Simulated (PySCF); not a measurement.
Isomers of C6H14SSi2, one GFN2-xTB conformer each. Single-point energies are computed at PBE0/pcSseg-1 (PySCF, gas phase, no added dispersion term), electronic only.

Question: Rank them by PBE0/pcSseg-1 energy, lowest first (kJ/mol).
A. `[CH:1]#[C:2][SiH2:3][S:4][Si@H:5]([CH3:6])[CH2:7][CH2:8][CH3:9]` with C2–Si3–S4–Si5 -43°, Si3–S4–Si5–C6 -44°, S4–Si5–C7–C8 64°, Si5–C7–C8–C9 -178°
B. `C[C@@H]1[C@@H]2C[C@@]1(C)[SiH2]S[SiH2]2`
C. `[CH3:1][C:2]#[C:3][SiH2:4][CH2:5][SiH2:6][S:7][CH2:8][CH3:9]` with C3–Si4–C5–Si6 -170°, Si4–C5–Si6–S7 -60°, C5–Si6–S7–C8 157°, Si6–S7–C8–C9 71°

Answer: B (0.0), A (85.9), C (154.8).

As drawn, the lowest has a four-membered ring, which the highest lacks; the highest has a C≡C bond, which the lowest lacks. GFN2-xTB itself gives, in the same order: 0.0, 213.5, 254.4. Both levels put the same isomer lowest; measured from each level's own lowest isomer, the values differ by up to 127.6 kJ/mol (C#C[SiH2]S[Si@H](C)CCC: 213.5 against 85.9).

Q: Which frontier levels, dipoles and rotational constants go with these structures?

A: 
| SMILES | HOMO (eV, PBE0/pcSseg-1) | LUMO (eV) | dipole (D) | A, B, C (MHz) |
| --- | --- | --- | --- | --- |
| C[C@@H]1[C@@H]2C[C@@]1(C)[SiH2]S[SiH2]2 | -7.02 | -0.01 | 3.09 | 1450, 945.1, 689.6 |
| C#C[SiH2]S[Si@H](C)CCC | -7.12 | -0.53 | 2.05 | 1928, 472.9, 425.6 |
| CC#C[SiH2]C[SiH2]SCC | -6.69 | 0.07 | 1.61 | 3756, 287.2, 277.6 |

Time and hardware: 3 timed runs behind this (PBE0/pcSseg-1 NMR shielding; inputs of 23 atoms) needed 1.7 to 2 min of wall time each, on one thread of Arm Neoverse N1 or Arm Neoverse V1. The hosts were shared with other jobs.
